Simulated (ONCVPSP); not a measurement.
## Building the ONCV potential for nickel (Ni) (PBE, scalar-relativistic).

The input file (ONCVPSP 4.0.1):

```
# ATOM AND REFERENCE CONFIGURATION
# atsym  z   nc   nv     iexc    psfile
  Ni 28.00    3    4        4      upf
#
#   n    l    f
    1    0    2.00
    2    0    2.00
    2    1    6.00
    3    0    2.00
    3    1    6.00
    3    2    8.00
    4    0    2.00
#
# PSEUDOPOTENTIAL AND OPTIMIZATION
# lmax
    2
#
#   l,   rc,      ep,       ncon, nbas, qcut
    0    1.00    0.00    4    8    9.80
    1    0.95    0.00    4    9   18.50
    2    1.65    0.00    5    9    8.00
#
# LOCAL POTENTIAL
# lloc, lpopt,  rc(5),   dvloc0
    4    5    0.85    6.00
#
# VANDERBILT-KLEINMAN-BYLANDER PROJECTORs
# l, nproj, debl
    0    2    3.10
    1    3    3.60
    2    2    2.50
#
# MODEL CORE CHARGE
# icmod, fcfact, rcfact
    0    0.00    0.00
#
# LOG DERIVATIVE ANALYSIS
# epsh1, epsh2, depsh
   -6.00    5.00    0.04
#
# OUTPUT GRID
# rlmax, drl
    6.00    0.01
#
# TEST CONFIGURATIONS
# ncnf
    4
# nvcnf
#   n    l    f
    4
    3    0    2.00
    3    1    6.00
    3    2    8.00
    4    0    1.00
#
    4
    3    0    2.00
    3    1    6.00
    3    2    8.00
    4    0    0.00
#
    4
    3    0    2.00
    3    1    6.00
    3    2    7.00
    4    0    0.00
#
    4
    3    0    2.00
    3    1    6.00
    3    2    9.00
    4    0    1.00
#
```

Command:

```bash
oncvpsp.x < Ni.dat > Ni.out
```

The program printed (shortened: citation, most of the input echo, consistency checks and plot data are left out):

```
ONCVPSP  (Optimized Norm-Conservinng Vanderbilt PSeudopotential)
scalar-relativistic version 4.0.1

#   n    l    f        energy (Ha)
    1    0    2.00    -3.0179302E+02
    2    0    2.00    -3.6081658E+01
    2    1    6.00    -3.1041524E+01
    3    0    2.00    -4.0813551E+00
    3    1    6.00    -2.6234603E+00
    3    2    8.00    -3.2611809E-01
    4    0    2.00    -2.0737762E-01

Reference configufation results
  iterations    31
  all-electron total energy (Ha)   -1.52053716D+03

Begin loop to  construct optimized pseudo wave functions
and semi-local pseudopoentials for all angular momenta

Calculating optimized projector #   1

 for l=   0

    Fraction of norm inside rc  0.837984
    Optimizing pswf for qcut=   9.78 a_B^-1,  ecut=  47.83 Ha
    Residual kinetic energy error=  3.87D-04 Ha

    Energy error per electron        Cutoff
         Ha          eV             Ha
         0.01000     0.27211       34.09
         0.00100     0.02721       43.55
         0.00010     0.00272      114.65
         0.00001     0.00027      184.00

Calculating optimized projector #   2

 for l=   0

    Fraction of norm inside rc  0.027117
    Optimizing pswf for qcut=   9.78 a_B^-1,  ecut=  47.83 Ha
    Residual kinetic energy error=  7.30D-05 Ha

    Energy error per electron        Cutoff
         Ha          eV             Ha
         0.01000     0.27211       21.06
         0.00100     0.02721       36.62
         0.00010     0.00272       46.63
         0.00001     0.00027       83.72

   Wellstate for l =  1  n =  5
     eigenvalue =   0.9765
     asymptotic potential =   1.4765
     half-point radius =  4.2993

   Wellstate for l =  1  n =  5
     eigenvalue =   4.5765
     asymptotic potential =   5.0765
     half-point radius =  2.0006

Calculating optimized projector #   1

 for l=   1

    Fraction of norm inside rc  0.749817
    Optimizing pswf for qcut=  18.50 a_B^-1,  ecut= 171.20 Ha
    Residual kinetic energy error=  4.80D-09 Ha

    Energy error per electron        Cutoff
         Ha          eV             Ha
         0.01000     0.27211       31.83
         0.00100     0.02721       77.39
         0.00010     0.00272      100.01
         0.00001     0.00027      117.42

Calculating optimized projector #   2

 for l=   1

    Fraction of norm inside rc  0.027046
    Optimizing pswf for qcut=  18.50 a_B^-1,  ecut= 171.20 Ha
    Residual kinetic energy error=  1.75D-10 Ha

    Energy error per electron        Cutoff
         Ha          eV             Ha
         0.01000     0.27211       22.73
         0.00100     0.02721       33.51
         0.00010     0.00272       79.73
         0.00001     0.00027      103.26

Calculating optimized projector #   3

 for l=   1

    Fraction of norm inside rc  0.049696
    Optimizing pswf for qcut=  18.50 a_B^-1,  ecut= 171.20 Ha
    Residual kinetic energy error=  3.31D-09 Ha

    Energy error per electron        Cutoff
         Ha          eV             Ha
         0.01000     0.27211       28.99
         0.00100     0.02721       66.52
         0.00010     0.00272       93.96
         0.00001     0.00027      113.57

   Wellstate for l =  2  n =  5
     eigenvalue =   2.1739
     asymptotic potential =   2.6739
     half-point radius =  3.4116

Calculating optimized projector #   1

 for l=   2

    Fraction of norm inside rc  0.874242
    Optimizing pswf for qcut=   7.99 a_B^-1,  ecut=  31.93 Ha
    Residual kinetic energy error=  2.69D-03 Ha

    Energy error per electron        Cutoff
         Ha          eV             Ha
         0.01000     0.27211       28.53
         0.00100     0.02721       57.21
         0.00010     0.00272      105.91
         0.00001     0.00027      117.74

Calculating optimized projector #   2

 for l=   2

    Fraction of norm inside rc  0.150620
    Optimizing pswf for qcut=   7.99 a_B^-1,  ecut=  31.93 Ha
    Residual kinetic energy error=  7.12D-03 Ha

    Energy error per electron        Cutoff
         Ha          eV             Ha
         0.01000     0.27211       30.77
         0.00100     0.02721       74.64
         0.00010     0.00272      129.60
         0.00001     0.00027      144.22

Construct Vanderbilt / Kleinmman-Bylander projectors

B matrix Hermiticity error, ll=   0
   1   2    4.3643E-04

  Orthonormal projector coefficients  1.8756E+01  3.1920E+00

B matrix Hermiticity error, ll=   1
   1   2   -3.8205E-04
   1   3   -1.1276E-03
   2   3   -1.5312E-04

  Orthonormal projector coefficients  6.2660E+00 -1.6946E+00  1.2111E+00

B matrix Hermiticity error, ll=   2
   1   2   -2.3132E-04

  Orthonormal projector coefficients -7.1133E+00 -3.2082E+00

Pseudoatom total energy -162.575740

Diagnostic tests using Vanderbilt-Kleinman-Bylander pseudopotentials
  1 or more projectors used as specified by nproj input data

   l    rcore       rmatch      e in        delta e   norm test  slope test

   0   1.0021223   1.0325489  -4.0813551   0.0000187   1.0001562   1.0001787
   0   1.0021223   1.0325489  -0.2073776   0.0000131   1.0001602   1.0000979

   1   0.9552936   0.9842984  -2.6234603  -0.0000092   1.0002020   1.0002542
   1   0.9552936   0.9842984   0.9765397   0.0000633   1.0004909   1.0004909
   1   0.9552936   0.9842984   4.5765397   0.0002716   1.0006148   1.0006148

   2   1.6563462   1.7066364  -0.3261181  -0.0000016   1.0001116   1.0001207
   2   1.6563462   1.7066364   2.1738819   0.0000411   1.0001262   1.0001262

 Testing for bound ghosts
   n   l    E NL Schr. Eq   E Basis Diag.   E Cutoff

   1   0       -4.081336       -4.081263    261.87
   2   0       -0.207365        0.228779    261.87

   2   1       -2.623470       -2.622653    548.00

   3   2       -0.326120       -0.325453    161.76

 Testing for highly-localized positive-energy ghosts
       l    <radius>/rc     E Basis Diag.   E Cutoff

Test configuration 0

   n   l     f        eae           eps        diff
   1   0  2.0000 -301.79302479
   2   0  2.0000  -36.08165790
   2   1  6.0000  -31.04152425
   3   0  2.0000   -4.08135507   -4.08133633    1.87D-05
   3   1  6.0000   -2.62346029   -2.62346954   -9.25D-06
   3   2  8.0000   -0.32611809   -0.32611964   -1.55D-06
   4   0  2.0000   -0.20737762   -0.20736453    1.31D-05

    Total energies and differences
      AE_ref= -1.52053716D+03  AE_tst= -1.52053716D+03  dif=  0.00D+00
      PS_ref= -1.62575740D+02  PS_tst= -1.62575740D+02  dif= -6.08D-12
      PSP excitation error=  6.08D-12

Test configuration 1

   n   l     f        eae           eps        diff
   1   0  2.0000 -302.12970706
   2   0  2.0000  -36.41105929
   2   1  6.0000  -31.37153017
   3   0  2.0000   -4.41610021   -4.41680199   -7.02D-04
   3   1  6.0000   -2.95872329   -2.95923278   -5.09D-04
   3   2  8.0000   -0.65871516   -0.65987146   -1.16D-03
   4   0  1.0000   -0.48450941   -0.48425997    2.49D-04

    Total energies and differences
      AE_ref= -1.52053716D+03  AE_tst= -1.52019455D+03  dif=  3.43D-01
      PS_ref= -1.62575740D+02  PS_tst= -1.62233211D+02  dif=  3.43D-01
      PSP excitation error=  8.25D-05

Test configuration 2

   n   l     f        eae           eps        diff
   1   0  2.0000 -302.52322818
   2   0  2.0000  -36.79354193
   2   1  6.0000  -31.75492161
   3   0  2.0000   -4.80484065   -4.80705813   -2.22D-03
   3   1  6.0000   -3.34774717   -3.34945120   -1.70D-03
   3   2  8.0000   -1.04241554   -1.04547084   -3.06D-03

    Total energies and differences
      AE_ref= -1.52053716D+03  AE_tst= -1.51955692D+03  dif=  9.80D-01
      PS_ref= -1.62575740D+02  PS_tst= -1.61595917D+02  dif=  9.80D-01
      PSP excitation error=  4.19D-04

Test configuration 3

   n   l     f        eae           eps        diff
   1   0  2.0000 -303.27509033
   2   0  2.0000  -37.56643301
   2   1  6.0000  -32.52586860
   3   0  2.0000   -5.53382286   -5.53128995    2.53D-03
   3   1  6.0000   -4.06840434   -4.06632453    2.08D-03
   3   2  7.0000   -1.72953876   -1.72124615    8.29D-03

    Total energies and differences
      AE_ref= -1.52053716D+03  AE_tst= -1.51818005D+03  dif=  2.36D+00
      PS_ref= -1.62575740D+02  PS_tst= -1.60220255D+02  dif=  2.36D+00
      PSP excitation error=  1.63D-03

Test configuration 4

   n   l     f        eae           eps        diff
   1   0  2.0000 -301.61056432
   2   0  2.0000  -35.87778085
   2   1  6.0000  -30.83974589
   3   0  2.0000   -3.89575397   -3.89569311    6.09D-05
   3   1  6.0000   -2.44273859   -2.44183555    9.03D-04
   3   2  9.0000   -0.17070397   -0.17245365   -1.75D-03
   4   0  1.0000   -0.16510629   -0.16379446    1.31D-03

    Total energies and differences
      AE_ref= -1.52053716D+03  AE_tst= -1.52059584D+03  dif= -5.87D-02
      PS_ref= -1.62575740D+02  PS_tst= -1.62636413D+02  dif= -6.07D-02
      PSP excitation error=  2.00D-03
```

The run took about 6.8 s on one core of a shared server CPU.
